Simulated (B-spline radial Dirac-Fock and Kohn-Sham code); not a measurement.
# Two-hole binding energies of Bh⁶⁺

System: Bh⁶⁺, configuration [Rn] 5f14 6d1 (predicted ground configuration).

Input of the calculation (task.json; shells as n, l, electrons):

```json
{"items": [{
  "Z": 107,
  "q": 6,
  "cfg": [[1, 0, 2], [2, 0, 2], [2, 1, 6], [3, 0, 2], [3, 1, 6], [3, 2, 10], [4, 0, 2], [4, 1, 6], [4, 2, 10], [4, 3, 14], [5, 0, 2], [5, 1, 6], [5, 2, 10], [5, 3, 14], [6, 0, 2], [6, 1, 6], [6, 2, 1]],
  "A": 270,
  "rrms": 5.9733,
  "do": ["binding", "quiet", "double"]
}]}
```

Launch: `python xray_run.py task.json out`

Calculated with an atomic code on a B-spline grid, using Dirac-Fock energy differences between relaxed states, corrected for Breit and QED terms. U is the two-hole binding energy less the two single-hole energies, the effective repulsion of the holes after relaxation. Each two-hole energy is an average over J within one jj subconfiguration.

| holes | E(a) (eV) | E(b) (eV) | E(ab) (eV) | U (eV) |
| --- | --- | --- | --- | --- |
| 1s⁻¹ 3p1/2⁻¹ | 168917.8 | 8605.4 | 177796.5 | 273.3 |
| 2s⁻² | 33859.7 | 33859.7 | 68156.4 | 437.0 |
| 2s⁻¹ 2p1/2⁻¹ | 33859.7 | 32814.5 | 67104.8 | 430.6 |
| 2p1/2⁻² | 32814.5 | 32814.5 | 66232.7 | 603.7 |
| 2p3/2⁻² | 24531.9 | 24531.9 | 49446.5 | 382.8 |
| 2p1/2⁻¹ 3p3/2⁻¹ | 32814.5 | 6609.8 | 39590.2 | 165.9 |
| 2s⁻¹ 3d5/2⁻¹ | 33859.7 | 5517.9 | 39541.8 | 164.2 |
| 2p3/2⁻¹ 3p1/2⁻¹ | 24531.9 | 8605.4 | 33325.3 | 188.0 |
| 2p3/2⁻¹ 3d5/2⁻¹ | 24531.9 | 5517.9 | 30210.4 | 160.6 |
| 3d3/2⁻¹ 3d5/2⁻¹ | 5874.8 | 5517.9 | 11521.7 | 129.1 |
| 4d5/2⁻² | 1375.6 | 1375.6 | 2798.9 | 47.6 |
| 4f7/2⁻² | 879.9 | 879.9 | 1810.9 | 51.1 |
| 5p1/2⁻¹ 5p3/2⁻¹ | 611.9 | 460.1 | ? | ? |
| 5d3/2⁻² | 312.4 | 312.4 | 651.1 | 26.2 |

Question: Give the missing two-hole energy and U.

Answer: E(ab) = 1100.1 eV and U = 28.0 eV.

Run: 41 s of CPU time on 1 thread of Intel(R) Xeon(R) 6975P-C (shared host), peak memory 0.64 GiB.
